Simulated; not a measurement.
Coupled-cluster diagnostics for the cluster Li₃N₂⁻.

Geometry of the singlet (B3LYP-D4/def2-TZVPD):

Cartesian coordinates in Å:
```
Li 0.681 -1.605 -1.611
Li -0.417 1.528 1.768
Li -1.124 0.316 -0.659
N 0.291 0.276 0.678
N 0.569 -0.516 -0.176
```

Correlated methods freeze 2 core orbitals; core or outer-core shells of Li are correlated, in sets that lack core-valence functions. Another isomer (singlet) lies 0.32 eV lower at PBE0-D4/def2-TZVPD; other spin states weren't run for this one.

Task: Estimate the CCSD(T) correlation energy, the shares of MP2 and (T), T1 and the reference's ⟨S²⟩ for: charge -1, singlet, own geometry in def2-TZVPPD; and the rough time on 4 threads of Arm Neoverse V2 on a shared host.

Result: 
```csv
state,basis,correlation (eV),MP2 share (%),(T) share (%),T1,⟨S²⟩ (pure),wall time,remarks
"charge -1, singlet, own geometry",def2-TZVPPD,-16.597,91.5,5.6,0.043,0.00 (0.00),32 s,"HOMO above zero, flagged by the program, large T1 (0.043), restricted SCF unstable"
```
Customary marks for T1 are 0.02 (closed shells), 0.045 (open shells) and about 0.05 (3d metals). T1 exceeds 0.02 in 1 of 1 rows and 0.045 in 0; the higher it lies, the less the single-reference result can be trusted.
